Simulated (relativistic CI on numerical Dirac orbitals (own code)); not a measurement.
**Line list: Electric-dipole lines, Ds35+**

Method of calculation: Dirac-Coulomb-Breit CI, KLI orbitals optimised for each configuration, QED by a radiative potential, unscaled Slater integrals (own radial code, finite nucleus).

Configurations in the expansion (outside the closed core [Kr] 4d10): 4f14.5s2.5p6.5d7, 4f14.5s2.5p6.5d6.5f, 4f14.5s2.5p5.5d8, 4f14.5s2.5p6.5d6.6s, 4f14.5s2.5p6.5d6.5g, 4f14.5s2.5p5.5d7.5f, 4f14.5s.5p6.5d8, 4f14.5s2.5p6.5d5.5f.6s, 4f14.5s2.5p6.5d6.6p, 4f14.5s2.5p5.5d7.5g, 4f14.5s.5p6.5d7.5f, 4f14.5s2.5p6.5d5.6s.6p, 4f14.5s2.5p6.5d6.6d, 4f14.5s2.5p5.5d7.6s, 4f14.5s2.5p6.5d6.7s, 4f13.5s2.5p6.5d8, 4f14.5s2.5p6.5d5.6s2, 4f14.5s2.5p6.5d4.5f.6s2, 4f14.5s2.5p6.5d4.5g.6s2, 4f14.5s2.5p5.5d5.5f.6s2, 4f14.5p6.5d9, 4f14.5p5.5d10, 4f14.5p5.5d9.5f, 4f14.5p6.5d8.6s, 4f14.5p5.5d9.6s, 4f14.5p5.5d8.5f.6s. Double excitations out of closed p, d and f shells are left out; levels of such configurations are missing from the list, as are those of other unlisted configurations, and high levels can miss mixing partners. These lack a partner that the ground configuration has and come out too high: 4f14.5s2.5p5.5d7.5g, 4f13.5s2.5p6.5d8.

```csv
λ vac (nm),Lower,Upper,A (s⁻¹),gf,Branching (%)
4.6665,4f14.5s2.5p6.5d7 4F_9/2 [5],4f14.5s2.5p6.5d6.5f 2H°_11/2 [369],4.52e+12,1.77e+01,52.3
4.6755,4f14.5s2.5p6.5d7 2H_11/2 [9],4f14.5s2.5p6.5d6.5f 2I°_13/2 [377],8.77e+12,4.02e+01,100.0
4.6790,4f14.5s2.5p6.5d7 4F_9/2 [1],4f14.5s2.5p6.5d6.5f 2H°_11/2 [205],4.58e+12,1.80e+01,99.8
4.6800,4f14.5s2.5p6.5d7 2F_5/2 [11],4f14.5s2.5p6.5d6.5f 2G°_7/2 [383],6.57e+12,1.72e+01,77.9
4.6817,4f14.5s2.5p6.5d7 4F_9/2 [1],4f14.5s2.5p6.5d6.5f 4G°_11/2 [204],3.83e+12,1.51e+01,99.8
4.6833,4f14.5s2.5p6.5d7 4F_7/2 [4],4f14.5s2.5p6.5d6.5f 4F°_7/2 [359],5.16e+12,1.36e+01,63.7
4.6841,4f14.5s2.5p6.5d7 2P_3/2 [2],4f14.5s2.5p6.5d6.5f 2D°_5/2 [221],5.54e+12,1.09e+01,96.1
4.6842,4f14.5s2.5p6.5d7 2D_5/2 [3],4f14.5s2.5p6.5d6.5f 2F°_7/2 [235],7.01e+12,1.85e+01,97.8
4.6853,4f14.5s2.5p6.5d7 4F_9/2 [1],4f14.5s2.5p6.5d6.5f 4F°_9/2 [203],8.25e+12,2.71e+01,100.0
4.6874,4f14.5s2.5p6.5d7 2F_7/2 [10],4f14.5s2.5p6.5d6.5f 2G°_9/2 [382],8.49e+12,2.80e+01,94.6
4.6893,4f14.5s2.5p6.5d7 2D_3/2 [12],4f14.5s2.5p6.5d6.5f 2F°_5/2 [400],8.74e+12,1.73e+01,95.8
4.6902,4f14.5s2.5p6.5d7 4F_9/2 [1],4f14.5s2.5p6.5d6.5f 4D°_7/2 [202],7.69e+12,2.03e+01,99.2
4.6905,4f14.5s2.5p6.5d7 2D_5/2 [3],4f14.5s2.5p6.5d6.5f 2D°_5/2 [233],7.90e+12,1.56e+01,93.9
4.6957,4f14.5s2.5p6.5d7 2P_3/2 [2],4f14.5s2.5p6.5d6.5f 2P°_3/2 [219],6.78e+12,8.97e+00,88.5
4.7012,4f14.5s2.5p6.5d7 4F_9/2 [5],4f14.5s2.5p6.5d6.5f 2H°_9/2 [363],5.07e+12,1.68e+01,61.7
4.7117,4f14.5s2.5p6.5d7 4F_7/2 [4],4f14.5s2.5p6.5d6.5f 4G°_9/2 [353],5.14e+12,1.71e+01,77.8
4.7152,4f14.5s2.5p6.5d7 2H_11/2 [9],4f14.5s2.5p6.5d6.5f 2H°_11/2 [369],4.11e+12,1.65e+01,47.6
4.7349,4f14.5s2.5p6.5d7 4F_9/2 [5],4f14.5s2.5p6.5d6.5f 2H°_11/2 [355],4.09e+12,1.65e+01,55.4
4.7533,4f14.5s2.5p6.5d7 4F_9/2 [5],4f14.5s2.5p6.5d6.5f 4D°_7/2 [352],4.08e+12,1.11e+01,59.0
4.7850,4f14.5s2.5p6.5d7 2H_11/2 [9],4f14.5s2.5p6.5d6.5f 2H°_11/2 [355],3.29e+12,1.36e+01,44.6
```

Terms are leading LS components. Brackets give the number of a level in order of energy, since labels repeat. The list gives strong lines, with weight on those to low levels, without lines whose two gauges differ by over a factor of 2.5, among the lowest 400 of 10067 levels, so that lines to higher ones, which can be the strongest, are missing. Levels whose partners in the same complex of configurations lie outside the list can be far off, and so can their lines. Rates are taken at the computed energies, electric ones in the length gauge.

At this charge energies of transitions that change n are usually good to better than 1 %, and those within a shell (Δn = 0) to a few per cent. Terms inside the open d or f shell come out 10 to 20 % too wide with unscaled integrals.

LS names give the leading component of a level, which can be under half, so a name can repeat, a term be missing and a line seem to break the LS rules.

The calculation behind this took 9.3 s of wall time on one thread of Intel Xeon 6975P-C (Granite Rapids). The host was shared with other jobs, which can slow a run.
